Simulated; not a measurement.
Species: Yb I. Configuration: [Xe] 4f14 6s1 5f1 (not the ground configuration).

Method: scalar-relativistic Kohn-Sham, LDA (Slater exchange, Perdew-Wang correlation), spin-unpolarised, spherical densities, point nucleus; computed with a radial shooting solver on a logarithmic mesh with Libxc functionals.

Energy parts (hartree):
total: -14050.9606
kinetic: 15310.6073
electron-nucleus: -34585.5659
Hartree: 5508.0162
exchange-correlation: -284.0181

Orbitals (lengths in bohr, moments of r in powers of bohr; r(max) is where P^2 peaks; r(90%) holds 90 % of the orbital's charge):
orbital  occ.  eigenvalue (hartree)  r(90%)   r(max)      <r^2>      <r>
1s          2             -2248.949  0.0357  0.01238  0.0005304  0.01967
2s          2             -381.2228   0.129  0.07063   0.008219  0.08338
2p          6             -336.1314   0.121  0.05757   0.006718  0.07417
3s          2             -86.04875   0.318   0.1996    0.05378   0.2169
3p          6             -72.45846   0.324   0.1967    0.05427   0.2164
3d         10             -55.88494   0.305   0.1602    0.04513   0.1962
4s          2             -17.05424   0.702   0.4552     0.2692   0.4881
4p          6             -12.59144   0.755   0.4764     0.3062   0.5186
4d         10              -6.71829   0.843   0.4909     0.3649   0.5604
5s          2              -2.21346    1.75    1.069      1.645    1.207
5p          6              -1.20150    2.15    1.232      2.397    1.448
4f         14              -0.30472    1.38   0.4824     0.8605   0.7859
6s          1              -0.28638    5.13    3.039      13.92    3.511
5f          1              -0.01593    23.9    15.88      317.1    17.01

The highest occupied level is 5f at -0.434 eV. The density falls to 0.001 e/bohr^3 at r = 4.32 bohr. Summed over all electrons, <r^2> = 367.7 bohr^2, which gives a Langevin (diamagnetic) susceptibility term of -291 x 10^-6 cm^3/mol.

The calculation behind this needed 0.23 s of wall time on one thread (processor not recorded).
